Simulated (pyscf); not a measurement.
This saddle point was located with ωB97X-D3(BJ)/def2-SVP in PySCF.

```xyz
8

Cl     0.0601     1.1369     1.7147
Ge     0.2620     0.7554    -0.4414
Cl     1.2123     2.5832    -1.0202
Cl    -1.5645     0.7934    -1.5205
Cl     1.7019    -0.7216    -0.9390
Ge    -0.9702    -1.2445     1.3007
H     -2.2638    -0.9040     2.1258
H     -0.1424    -1.8842     2.4738
```
Charge 0, spin multiplicity 1.

Surface: singlet, charge 0. Lowest wavenumbers (cm⁻¹): 87i, 65, 85, 96, 143.

Question: Which two sides does it connect, and which bonds change?

Answer: Cl–Ge(Cl)(Cl)–Cl (SMILES [Cl][Ge]([Cl])([Cl])[Cl]) + GeH₂ (SMILES [GeH2]) [singlet] <-> Cl–GeH₂–Ge(Cl)(Cl)–Cl (SMILES [Cl][GeH2][Ge]([Cl])([Cl])[Cl]), an insertion read from left to right: Cl–Ge broken and Cl–Ge, Ge–Ge formed. At ωB97M-D3(BJ)/def2-TZVP it lies -3.0 kJ/mol from the left side and +192.4 kJ/mol from the right (each side as separated species at their lowest minima found). On the reactant side the descent ends in a bound adduct, 38.5 kJ/mol under the separated species and 9.5 kJ/mol under the saddle at ωB97X-D3(BJ)/def2-TZVP. At ωB97M-D3(BJ) the saddle lies under the separated reactants, which points to a path from their complex (located at ωB97X-D3(BJ) alone). At ωB97X-D3(BJ)/def2-TZVP the barrier from the zero used here is -29.0 kJ/mol. This is the saddle that the search found; another between the same sides may lie lower. Elements up to Kr have no core potential and no relativistic terms here.
